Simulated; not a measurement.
Reaction (formal exchange of groups at the Si–B bond): `C[B]([SiH3])[GaH2]` + `CC[SiH2]F` → `CC([SiH3])[SiH2]F` + `C[BH][GaH2]`

Program: an electronic-structure code. Geometries: PBE0-D4/def2-TZVP. ΔE: electronic, gas phase. CCSD(T)/CBS adds triple-zeta CCSD(T) − MP2 to the extrapolated MP2 energy (def2 sets, frozen cores). This one scheme is used for every species. Functionals use def2-TZVPP. For Ga outer-core shells are correlated without core-valence functions, which leaves a few kJ/mol of doubt a bond. Scalar relativity is left out up to krypton. One conformer a species, not always the lowest.

```json
{"species": "`C[B]([SiH3])[GaH2]`", "B2PLYP energy (Eh)": "-2281.53106"}
{"species": "`CC[SiH2]F`", "B2PLYP energy (Eh)": "-469.66186"}
{"species": "`CC([SiH3])[SiH2]F`", "B2PLYP energy (Eh)": "-760.23964"}
{"species": "`C[BH][GaH2]`", "B2PLYP energy (Eh)": "-1990.95618"}
```

Question: Work out ΔE.

Answer: ΔE = (-760.23964) + (-1990.95618) − (-2281.53106) − (-469.66186) = -0.00290 Eh = -7.6 kJ/mol. CCSD(T)/CBS gives -8.9 kJ/mol.

Largest T1 diagnostic among the species: 0.014.

From PBE to PBE0 (25 % exact exchange), in def2-TZVPP and without D4, ΔE moves by −4.6 kJ/mol.

Wall-clock times of runs on species here (9 to 14 atoms): PBE0-D4/def2-TZVPP single point (4 runs), 2.2 to 4.7 s each on 2 to 4 threads; CCSD(T)/def2-TZVPP single point (4 runs), 3.2 s to 17 min each on 2 to 4 threads, plus one NVIDIA H100 GPU for 2 of the runs. They ran on AMD EPYC 7R13 or Arm Neoverse V1. The hosts and some GPUs were shared, and the program was a development build.
